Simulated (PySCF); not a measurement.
Si(H)(Br)(Me)(vinyl) (C₃H₇BrSi), SMILES Br[SiH](C)C=C. Heavy atoms are numbered as in [SiH:1]([CH3:2])([Br:3])[CH:4]=[CH2:5]. Hydrogens are named by the atom that carries them.

Coordinates come from a PBE0-D3(BJ)/def2-SVP optimisation. The values are those of a single conformer.

All values below come from PySCF with PBE0/def2-TZVP.

ESP charges are fitted to the potential on shells at 1.4 to 2.0 van der Waals radii. Atomic charges (e), one atom of each kind:

```json
[
 {"atom": "Si1 (SiH)", "Löwdin": "0.02", "ESP fit": "0.45", "meta-Löwdin": "0.79", "Mulliken": "0.41", "IAO": "0.91"},
 {"atom": "C2 (CH3)", "Löwdin": "-0.45", "ESP fit": "-0.66", "meta-Löwdin": "-0.61", "Mulliken": "-0.48", "IAO": "-0.74"},
 {"atom": "Br3", "Löwdin": "0.16", "ESP fit": "-0.19", "meta-Löwdin": "-0.30", "Mulliken": "-0.26", "IAO": "-0.29"},
 {"atom": "C4 (CH)", "Löwdin": "-0.31", "ESP fit": "-0.24", "meta-Löwdin": "-0.37", "Mulliken": "-0.26", "IAO": "-0.45"},
 {"atom": "C5 (CH2)", "Löwdin": "-0.20", "ESP fit": "-0.38", "meta-Löwdin": "-0.21", "Mulliken": "-0.24", "IAO": "-0.27"},
 {"atom": "H on Si1", "Löwdin": "-0.02", "ESP fit": "-0.08", "meta-Löwdin": "-0.10", "Mulliken": "-0.02", "IAO": "-0.13"},
 {"atom": "H on C2", "Löwdin": "0.14", "ESP fit": "0.19", "meta-Löwdin": "0.14", "Mulliken": "0.14", "IAO": "0.16"},
 {"atom": "H on C4", "Löwdin": "0.15", "ESP fit": "0.17", "meta-Löwdin": "0.13", "Mulliken": "0.12", "IAO": "0.16"},
 {"atom": "H on C5", "Löwdin": "0.12", "ESP fit": "0.18", "meta-Löwdin": "0.13", "Mulliken": "0.15", "IAO": "0.16"}
]
```

Computed Mayer and Wiberg (Löwdin basis) orders of the bonds:
```
bond     Mayer  Wiberg
-------  -----  ------
Si1–C2    1.02    1.23
Si1–Br3   1.08    1.67
Si1–C4    1.01    1.11
C4–C5     1.94    2.22
```
